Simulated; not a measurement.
The input (input.yaml):

```yaml
crystal:
  periodic: [false, false, false]
  atoms:
    - { symbol: C, position_ang: [0.25875, 2.51335, -0.26058] }
    - { symbol: C, position_ang: [0.51249, 1.3552, -0.02486] }
    - { symbol: B, position_ang: [0.82055, -0.07492, 0.26913] }
    - { symbol: Si, position_ang: [-0.56735, -1.44567, 0.01839] }
    - { symbol: H, position_ang: [0.02791, 3.51805, -0.47191] }
    - { symbol: H, position_ang: [1.9026, -0.3292, 0.64739] }
    - { symbol: H, position_ang: [-0.09984, -2.79769, 0.3657] }
    - { symbol: H, position_ang: [-1.7822, -1.23868, 0.82253] }
    - { symbol: H, position_ang: [-1.03802, -1.53422, -1.37435] }
basis:
  gaussian: { orbitals: def2-SVP }
hamiltonian:
  xc: hf
relax:
  f_tol: 0.015
  max_steps: 40
```

Launched with:

```bash
$ dft run input.yaml --threads 1 --pin off --max-ram 2048MiB --backend cpu --events-out ev --progress --plain --runs-dir out
```

Hardware: 1 thread of Intel(R) Xeon(R) Processor @ 2.70GHz, on a shared host.

Task: Roughly how long does this run take, and how much memory?

Result: 20 s, with a peak of 0.15 GiB, for 6 ionic steps.
